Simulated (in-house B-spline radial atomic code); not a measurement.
The outermost shell (largest non-relativistic mean radius) with and without relativity; Dirac values are averaged over j. Computed with an all-electron radial atomic-structure program (B-spline basis): non-relativistic Hartree-Fock and Dirac-Hartree-Fock, averages of the configuration (point nuclei without relativity, finite nuclei with it).

For ions that NIST doesn't list, the configuration is carried over from the isoelectronic series.

```tsv
ion	configuration	outermost shell	radius non-relativistic (bohr)	radius Dirac (bohr)	radius change (%)	level non-relativistic (eV)	level Dirac (eV)	spin-orbit splitting (eV)
Se3+	[Ar] 3d10 4s2 4p1	4p	1.9121	1.9035	-0.45137	-41.930	-42.03	0.54887
Rh3+	[Kr] 4d6	?	?	?	?	?	?	?
Pd3+	[Kr] 4d7	4d	1.2894	1.2991	0.74854	-49.753	-49.095	0.59099
Cd3+	[Kr] 4d9	4d	1.1822	1.1904	0.69747	-54.824	-54.083	0.82781
Sb3+	[Kr] 4d10 5s2	5s	2.1441	2.0705	-3.4317	-40.350	-41.895	-
Tm3+	[Xe] 4f12	5p	1.4707	1.4217	-3.3331	-61.007	-63.227	6.5913
No3+	[Rn] 5f13	?	?	?	?	?	?	?
Fl3+	[Rn] 5f14 6d10 7s1	7s	2.6534	2.0443	-22.954	-32.616	-45.114	-
```

(1) Fill in the row of Rh3+.

(2) Fill in the row of No3+.

Results:

(1) outermost shell: 4d; radius non-relativistic (bohr): 1.352; radius Dirac (bohr): 1.3625; radius change (%): 0.77906; level non-relativistic (eV): -47.210; level Dirac (eV): -46.591; spin-orbit splitting (eV): 0.49129.

(2) outermost shell: 6p; radius non-relativistic (bohr): 1.6244; radius Dirac (bohr): 1.4921; radius change (%): -8.1428; level non-relativistic (eV): -56.581; level Dirac (eV): -63.528; spin-orbit splitting (eV): 19.616.

Run times: 16 timed runs behind this took 0.05 to 1.9 s of wall time each (median 0.62 s), on one thread (processor not recorded).
